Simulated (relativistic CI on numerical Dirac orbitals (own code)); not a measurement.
Inner-shell lines of Zr XIX

These numbers are calculated, not measured: Dirac-Coulomb-Breit CI, KLI orbitals optimised for each configuration, model QED (radiative potential, 1s self-energy scaled to tabulated hydrogen-like ionisation energies), valence Slater integrals scaled by 0.9 (own radial code, finite nucleus).

Configurations in the expansion (outside the closed core 1s2 2p6 3s2 3p6): 2s²3d⁴, 2s3d⁴4p. Levels of other configurations are missing.

The table holds the strongest lines. The upper levels have an inner-shell vacancy. Auger decay, open to those above the ionisation limit, is not computed, and radiative decays to configurations outside the model are missing too. Absolute energies can be off by a few tenths of a per cent, so close lines can change order. LS names give the leading component, which can be well under half, for lower levels too. Brackets number the levels in order of energy.

```
  λ (Å)               Upper            Lower   A (s⁻¹)  gA (s⁻¹)
4.51225   2s3d⁴4p ⁵H°7 [75]  2s²3d⁴ ³H6 [11]  2.22e+12  3.33e+13
4.50837   2s3d⁴4p ⁵F°3 [53]   2s²3d⁴ ⁵D2 [3]  4.91e+12  3.44e+13
4.50822   2s3d⁴4p ⁵F°4 [56]   2s²3d⁴ ⁵D3 [4]  4.75e+12  4.28e+13
4.50802   2s3d⁴4p ⁵F°5 [58]   2s²3d⁴ ⁵D4 [5]  3.94e+12  4.33e+13
4.50622  2s3d⁴4p ³I°7 [157]  2s²3d⁴ ¹I6 [19]  2.80e+12  4.20e+13
4.50558  2s3d⁴4p ³H°6 [163]  2s²3d⁴ ¹I6 [19]  2.67e+12  3.47e+13
4.50482   2s3d⁴4p ⁵D°4 [65]   2s²3d⁴ ⁵D4 [5]  3.49e+12  3.14e+13
4.50423  2s3d⁴4p ³I°7 [114]  2s²3d⁴ ³H6 [11]  4.11e+12  6.17e+13
4.50376  2s3d⁴4p ³H°6 [110]   2s²3d⁴ ³H5 [8]  2.30e+12  2.99e+13
4.50247  2s3d⁴4p ³G°5 [123]   2s²3d⁴ ³H5 [8]  2.85e+12  3.14e+13
4.50231  2s3d⁴4p ³H°6 [178]  2s²3d⁴ ³G5 [17]  3.74e+12  4.86e+13
4.50217  2s3d⁴4p ³I°5 [105]   2s²3d⁴ ³H4 [7]  5.49e+12  6.04e+13
 4.5014  2s3d⁴4p ⁵G°6 [131]   2s²3d⁴ ³H5 [8]  2.11e+12  2.75e+13
4.50117  2s3d⁴4p ³G°5 [185]  2s²3d⁴ ³G5 [17]  3.19e+12  3.50e+13
4.50116  2s3d⁴4p ³H°6 [142]  2s²3d⁴ ³H6 [11]  5.31e+12  6.90e+13
  4.501  2s3d⁴4p ³H°5 [136]   2s²3d⁴ ³H5 [8]  2.98e+12  3.28e+13
4.50084  2s3d⁴4p ³H°4 [115]   2s²3d⁴ ³H4 [7]  3.37e+12  3.03e+13
4.50083  2s3d⁴4p ³G°4 [172]  2s²3d⁴ ³G4 [14]  3.22e+12  2.90e+13
4.50028  2s3d⁴4p ³G°4 [327]  2s²3d⁴ ³F3 [29]  3.53e+12  3.18e+13
4.50002  2s3d⁴4p ³G°5 [317]  2s²3d⁴ ³F4 [27]  3.72e+12  4.09e+13
4.49965  2s3d⁴4p ³I°5 [154]  2s²3d⁴ ³H6 [11]  2.99e+12  3.29e+13
4.49895  2s3d⁴4p ³H°5 [251]  2s²3d⁴ ¹G4 [22]  2.78e+12  3.06e+13
4.49868  2s3d⁴4p ³H°5 [217]  2s²3d⁴ ¹I6 [19]  2.75e+12  3.02e+13
4.49839  2s3d⁴4p ¹K°7 [220]  2s²3d⁴ ¹I6 [19]  5.94e+12  8.91e+13
 4.4981  2s3d⁴4p ¹I°6 [224]  2s²3d⁴ ¹I6 [19]  5.11e+12  6.64e+13
4.49614  2s3d⁴4p ¹G°4 [360]  2s²3d⁴ ¹G4 [32]  6.15e+12  5.54e+13
4.49597  2s3d⁴4p ¹H°5 [361]  2s²3d⁴ ¹G4 [32]  7.17e+12  7.89e+13
4.49596  2s3d⁴4p ³D°3 [343]  2s²3d⁴ ³F4 [27]  5.06e+12  3.54e+13
4.49519  2s3d⁴4p ¹F°3 [387]  2s²3d⁴ ¹D2 [33]  5.90e+12  4.13e+13
 4.4948  2s3d⁴4p ¹F°3 [363]  2s²3d⁴ ¹G4 [32]  5.15e+12  3.61e+13
4.49292  2s3d⁴4p ¹D°2 [390]  2s²3d⁴ ¹D2 [33]  8.35e+12  4.17e+13
4.49206  2s3d⁴4p ³I°7 [276]  2s²3d⁴ ¹I6 [19]  2.66e+12  3.98e+13
 4.4918  2s3d⁴4p ³G°5 [307]  2s²3d⁴ ¹G4 [22]  2.81e+12  3.09e+13
4.49131  2s3d⁴4p ¹K°7 [220]  2s²3d⁴ ³H6 [11]  1.90e+12  2.85e+13
  4.485  2s3d⁴4p ³I°7 [276]  2s²3d⁴ ³H6 [11]  1.85e+12  2.78e+13
```

Cost: the run behind this took 0.54 s of wall time on one thread (processor not recorded).
